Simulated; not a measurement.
Species: the terbium ion Tb4+. Configuration: [Kr] 4d10 4f7 5s2 5p4 5d2 (not the ground configuration).

Method: scalar-relativistic Kohn-Sham, r2SCAN, spin-polarised, spherical densities, finite nucleus; open shells are filled with parallel spins first (spin-orbit coupling, left out, can overturn this in heavy ions); meta-GGA in the generalised Kohn-Sham scheme; Fermi nuclear charge, rms radius 5.06 fm; computed with a radial shooting solver on a logarithmic mesh with Libxc functionals.

Energy parts (eV):
total: -318495.81
kinetic: 342780.89
electron-nucleus: -774850.53
Hartree: 120512.01
exchange-correlation: -6938.17

Orbitals (lengths in bohr, moments of r in powers of bohr):
1s up: occ. 1; eigenvalue (eV) -51987.71; <r^2> 0.0006318; <r^4> 1.065e-06
1s down: occ. 1; eigenvalue (eV) -51987.46; <r^2> 0.0006318; <r^4> 1.065e-06
2s up: occ. 1; eigenvalue (eV) -8689.071; <r^2> 0.009887; <r^4> 0.0001683
2s down: occ. 1; eigenvalue (eV) -8688.835; <r^2> 0.009886; <r^4> 0.0001683
2p up: occ. 3; eigenvalue (eV) -7724.225; <r^2> 0.007991; <r^4> 0.0001264
2p down: occ. 3; eigenvalue (eV) -7723.903; <r^2> 0.007991; <r^4> 0.0001264
3s up: occ. 1; eigenvalue (eV) -1984.232; <r^2> 0.06537; <r^4> 0.006455
3s down: occ. 1; eigenvalue (eV) -1980.265; <r^2> 0.06521; <r^4> 0.006420
3p up: occ. 3; eigenvalue (eV) -1685.161; <r^2> 0.06568; <r^4> 0.006797
3p down: occ. 3; eigenvalue (eV) -1681.127; <r^2> 0.06548; <r^4> 0.006752
3d up: occ. 5; eigenvalue (eV) -1294.895; <r^2> 0.05522; <r^4> 0.005429
3d down: occ. 5; eigenvalue (eV) -1291.638; <r^2> 0.05498; <r^4> 0.005377
4s up: occ. 1; eigenvalue (eV) -448.2126; <r^2> 0.3290; <r^4> 0.1570
4s down: occ. 1; eigenvalue (eV) -438.9764; <r^2> 0.3295; <r^4> 0.1573
4p up: occ. 3; eigenvalue (eV) -348.8790; <r^2> 0.3707; <r^4> 0.2049
4p down: occ. 3; eigenvalue (eV) -339.6971; <r^2> 0.3711; <r^4> 0.2051
4d up: occ. 5; eigenvalue (eV) -211.9288; <r^2> 0.4421; <r^4> 0.3156
4d down: occ. 5; eigenvalue (eV) -202.6231; <r^2> 0.4428; <r^4> 0.3169
4f up: occ. 7; eigenvalue (eV) -62.5294; <r^2> 0.7316; <r^4> 1.203
4f down: occ. 0; eigenvalue (eV) -53.0419; <r^2> 0.7572; <r^4> 1.334
5s up: occ. 1; eigenvalue (eV) -101.3503; <r^2> 1.765; <r^4> 4.479
5s down: occ. 1; eigenvalue (eV) -93.0868; <r^2> 1.821; <r^4> 4.799
5p up: occ. 3; eigenvalue (eV) -75.1836; <r^2> 2.258; <r^4> 7.458
5p down: occ. 1; eigenvalue (eV) -67.6199; <r^2> 2.348; <r^4> 8.144
5d up: occ. 2; eigenvalue (eV) -41.7279; <r^2> 3.789; <r^4> 22.06
5d down: occ. 0; eigenvalue (eV) -35.2363; <r^2> 4.165; <r^4> 27.70

The highest occupied level is 5d up at -41.728 eV. The configuration is held as typed, so some empty levels lie below it. The electron density at the nucleus is 7.201e+05 e/bohr^3 (large components only). The spin density at the nucleus is -0.53 e/bohr^3 (1s -1.91, 2s -0.92, 3s -22.78, 4s 10.03, 5s 15.05).

Time and hardware: the run behind this took 0.22 s (wall time) on one thread (processor not recorded).
